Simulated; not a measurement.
Basis sets compared for SiMeF3 (CH₃F₃Si). Charge 0, multiplicity 1. Geometry PBE0-D4/def2-SVP. The program on 2 threads of AMD EPYC 9R45 on a shared host; times are rough, and most runs start from earlier orbitals.

```xyz
8

C     0.141   -0.972    0.163
F    -1.540    1.108   -0.822
F     1.001    1.429   -1.108
F    -0.073    1.665    1.223
Si   -0.119    0.816   -0.137
H     1.128   -1.147    0.618
H     0.090   -1.534   -0.781
H    -0.629   -1.365    0.843
```

Binding counts from free atoms (C triplet, F doublet, Si triplet, H doublet) in the same basis, without a counterpoise term.

```csv
level,functions,energy (Eh),HOMO (eV),LUMO (eV),binding per atom (eV),wall time
PBE-D4/def2-SVP,89,-628.2927,-8.76,0.32,4.43,0.5 s
PBE0-D4/def2-SVP,89,-628.3309,-10.45,1.19,4.32,0.65 s
```

Q: Estimate the rows for PBE-D4/def2-TZVP (with forces), PBE0-D4/def2-TZVP.

A: 
| level | functions | energy (Eh) | HOMO (eV) | LUMO (eV) | binding per atom (eV) | wall time |
| --- | --- | --- | --- | --- | --- | --- |
| PBE-D4/def2-TZVP (with forces) | 179 | -628.8372 | -8.96 | -0.09 | 4.46 | 1.1 s |
| PBE0-D4/def2-TZVP | 179 | -628.8715 | -10.53 | 0.76 | 4.37 | 1.3 s |
